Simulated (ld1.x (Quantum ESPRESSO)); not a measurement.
# Bi: TM pseudisation with PBE, scalar-relativistic reference atom.

- Element: bismuth (Bi)
- Generator: ld1.x (Quantum ESPRESSO) 7.5
- Type: norm-conserving Troullier–Martins (Kleinman–Bylander form)
- Functional: PBE
- Relativity: scalar-relativistic
- Frozen core: [Xe] 4f14
- Valence charge: 15
- Reference configuration: 5d10 6s1.5 6p3.5
- Partial waves: 6s (bound): rc 1.55 bohr; 6p (bound): rc 2.35 bohr; 5d (bound): rc 2.05 bohr
- Local potential: the d channel
- Core correction: a·sin(br)/r model core, default radius (core density twice the valence density)

(1) Estimate the cutoffs (Ry, on a coarse ladder) from which the occupation-weighted sum of valence levels, in a spherical-Bessel basis at the reference potential, stays within 10 and 1 mRy of its value at 400 Ry.

(2) Does the potential have ghost states?

Results:

(1) 55 Ry and 110 Ry.

(2) Ghost states, extra bound levels that the all-electron valence spectrum of the same l lacks: s at -78.2 eV, p at -21.1 eV. A true bound ghost makes a file unfit for plane-wave use.

Its largest configuration-test error is -27 meV (5d10 6s2 6p1). 2 of 7 tests not solved or not reliable. Not counted: 5d9 6s2 6p4 (solver errors, printed error -1692 eV); 5d9 6s2 6p3 (solver errors, printed error -37.5 eV).

Cost: the calculation behind this took 2.1 s (wall time) on one thread (processor not recorded).
